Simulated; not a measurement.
Cf XI, 88 electrons, occupied as [Hg] 5f6 6p2.

All-electron calculation, scalar-relativistic Kohn-Sham, LB94 model potential, spin-polarised, spherical densities, finite nucleus; open shells are filled with parallel spins first (spin-orbit coupling, left out, can overturn this in heavy ions); Fermi nuclear charge, rms radius 5.84 fm (estimated from 0.836 A^(1/3) + 0.57 fm). Program: a radial shooting solver on a logarithmic mesh with Libxc functionals.

Energy parts (hartree):
part                   energy
kinetic            39854.7130
electron-nucleus  -83838.3198
Hartree            11619.9252
(The LB94 potential has no energy functional, so no total or exchange-correlation energy is given.)

Orbitals (lengths in bohr, moments of r in powers of bohr; r(90%) holds 90 % of the orbital's charge):
orbital  occ.  eigenvalue (hartree)      <r^2>  r(90%)   <1/r>      <r>
1s up       1             -5000.307  0.0002173  0.0231   138.2  0.01238
1s down     1             -5000.307  0.0002173  0.0231   138.2  0.01238
2s up       1             -964.3139   0.003217  0.0813   32.62  0.05191
2s down     1             -964.3120   0.003217  0.0813   32.62  0.05191
2p up       3             -783.6589   0.002981  0.0807   26.25  0.04927
2p down     3             -783.6556   0.002981  0.0807   26.25  0.04927
3s up       1             -253.3214    0.02063   0.197   11.94   0.1341
3s down     1             -253.3073    0.02063   0.197   11.94   0.1341
3p up       3             -203.9205    0.02270   0.209   10.18   0.1398
3p down     3             -203.9033    0.02270   0.209   10.18   0.1398
3d up       5             -165.0462    0.01901   0.197   9.372   0.1276
3d down     5             -165.0344    0.01901   0.197   9.372   0.1276
4s up       1             -71.55068    0.09411   0.413   5.224   0.2889
4s down     1             -71.51662    0.09418   0.413   5.222   0.2890
4p up       3             -55.49821     0.1117   0.452   4.517   0.3138
4p down     3             -55.47541     0.1118   0.452   4.514   0.3139
4d up       5             -40.71731     0.1206   0.478   4.084   0.3241
4d down     5             -40.69794     0.1208   0.478   4.081   0.3243
4f up       7             -25.58168     0.1148   0.482   3.754   0.3144
4f down     7             -25.55583     0.1150   0.483   3.752   0.3146
5s up       1             -21.07211     0.3836   0.826   2.431   0.5857
5s down     1             -21.05850     0.3826   0.825   2.436   0.5849
5p up       3             -15.88580     0.4915   0.939   2.073   0.6621
5p down     3             -15.85350     0.4899   0.938   2.078   0.6609
5d up       5             -10.82952     0.6509    1.10   1.752   0.7587
5d down     5             -10.78143     0.6476    1.09   1.758   0.7567
6s up       1              -7.79463      1.563    1.66   1.131    1.187
6s down     1              -7.71008      1.555    1.65   1.135    1.184
6p up       2              -6.26446      2.091    1.92  0.9581    1.374
6p down     0              -6.17030      2.088    1.92  0.9604    1.372
5f up       6              -6.07421      1.070    1.45   1.334   0.9634
5f down     0              -6.00584      1.058    1.44   1.343   0.9579

The highest occupied level is 5f up at -165.29 eV. The configuration is held as typed, so some empty levels lie below it. The density falls to 0.001 e/bohr^3 at r = 2.60 bohr. For comparison, the ionisation energy in NIST's Atomic Spectra Database is 178 eV (theoretical). In exact Kohn-Sham theory the highest level is minus the ionisation energy, but local and semilocal functionals leave it too shallow, through self-interaction and a potential that decays too fast; potentials with the right tail come closer. The electron density at the nucleus is 1.151e+07 e/bohr^3 (large components only). Summed over all electrons, <r^2> = 27.99 bohr^2, which gives a Langevin (diamagnetic) susceptibility term of -22.2 x 10^-6 cm^3/mol.

The run behind this took 0.4 s of wall time on one thread (processor not recorded).
